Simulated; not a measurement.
`COC(OC)(OC)OC` and `COC(OC)OC` differ in one atom or group.

PBE0-D4/def2-TZVP geometries, multiplicity 1. Each molecule was computed in one conformer, which needn't be the lowest.

| property | `COC(OC)(OC)OC` |
| --- | --- |
| LUMO energy (PBE0/def2-TZVPP) / eV | 1.48 |
| LUMO energy (ωB97M-V/def2-TZVPP) / eV | 2.85 |
| LUMO energy (PBE/def2-TZVPP) / eV | 0.66 |
| HOMO energy (B3LYP/def2-TZVPP) / eV | -7.74 |
| HOMO–LUMO gap (PBE/def2-TZVPP) / eV | 7.00 |
| size of the dipole moment (ωB97M-V/def2-TZVPP) / D | 0.00 |

Task: Give the same properties after the change, and the shifts. (Estimate.)

Result: The calculation gave: 
| property | `COC(OC)OC` | shift |
| --- | --- | --- |
| LUMO energy (PBE0/def2-TZVPP) / eV | 1.40 | -0.08 |
| LUMO energy (ωB97M-V/def2-TZVPP) / eV | 2.83 | -0.02 |
| LUMO energy (PBE/def2-TZVPP) / eV | 0.59 | -0.07 |
| HOMO energy (B3LYP/def2-TZVPP) / eV | -7.59 | 0.15 |
| HOMO–LUMO gap (PBE/def2-TZVPP) / eV | 6.78 | -0.22 |
| size of the dipole moment (ωB97M-V/def2-TZVPP) / D | 1.26 | 1.26 |

With PBE0 the HOMO rises by 0.16 eV and the LUMO falls by 0.08 eV, so the gap narrows by about 0.24 eV. PBE moves the HOMO by 0.14 eV and ωB97M-V by 0.17 eV.

B3LYP here is the variant with VWN-RPA as its local correlation; programs differ in this.

Positive LUMOs are unbound, so they and the gaps depend on the basis.

Wall-clock times of runs on species here (17 to 21 atoms): PBE0-D4/def2-TZVPP single point (2 runs), 3.8 to 9 s each; wB97M-V/def2-TZVPP single point (2 runs), 6.5 to 9 s each; B97M-V/def2-TZVPP single point (2 runs), 7 to 11 s each; PBE0-D4/def2-TZVP relaxation (2 runs), 21 to 29 s each. They ran on one NVIDIA H100 GPU, with 2 to 4 threads of AMD EPYC 7R13. The hosts and some GPUs were shared with other jobs. The program was a development build.
